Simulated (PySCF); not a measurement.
**What settings do to a single point of Bi(CH3)2F3**

The sound run of Bi(CH3)2F3 (singlet) uses PySCF 2.14.0, RKS r2SCAN, Bi def2-SVP with ECP60, C def2-SVP, H def2-SVP, F def2-SVP; non-relativistic Hamiltonian with scalar-relativistic core potentials where named; density fitting; no spin-orbit coupling, grid (50, 194), threshold 1e-8 Eh and 55 cycles, at the relaxed geometry:

```xyz
12

Bi    0.0000    0.0000    0.0000
C     0.0000    0.0000    2.2314
H    -0.7737    0.7276    2.5016
H    -0.2432   -1.0338    2.5016
H     1.0169    0.3063    2.5016
C     0.0000    0.0000   -2.2314
H    -0.7737    0.7276   -2.5016
H     1.0169    0.3063   -2.5016
H    -0.2432   -1.0338   -2.5016
F     1.9882    0.5780    0.0000
F    -1.4946    1.4328    0.0000
F    -0.4936   -2.0108    0.0000
```

There Bi1 has a Mulliken charge of 1.28 e and the dipole about the centre of mass is 0.00 D. Each run below changes one thing and starts from free metal ions and neutral atoms unless it says otherwise; with 55 cycles, smearing, a level shift and second-order steps follow where DIIS fails, and their cycles count. Energy shifts count from the sound run.

```csv
change,outcome,cycles,energy shift (eV),largest force component (eV/Å),charge on Bi1 (e),dipole about the centre of mass (D)
"charge changed by +5, spin kept, limit 89 cycles",refused,–,–,–,–,–
all coordinates × 1.12,converged,10,3.20,2.91,1.24,0.00
"F11 put 0.5 Å from Bi1, limit 61 cycles",converged,15,1302.95,5536.85,2.53,4.23
"grid (99, 590)",converged,9,0.0513,0.04,1.28,0.00
```

(1) How does the run with this change end: threshold 0.001?

Unsound on purpose, so not properties of the compound: F11 put 0.5 Å from Bi1, limit 61 cycles.

Forces carry noise of the integration grid, about 0.01 to 0.03 eV/Å.

No frequency check is given that shows the relaxed geometry to be a minimum.

Answers

(1) outcome converged, cycles 4, energy shift (eV) 0.0052, largest force component (eV/Å) 0.05, charge on Bi1 (e) 1.27, dipole about the centre of mass (D) 0.00.

Cost: 6 of the runs behind this (PySCF; inputs of 12 atoms) needed 6.1 s to 2.1 min of wall time each (median 21 s), on 2 threads of Arm Neoverse V2. The hosts were shared with other jobs.
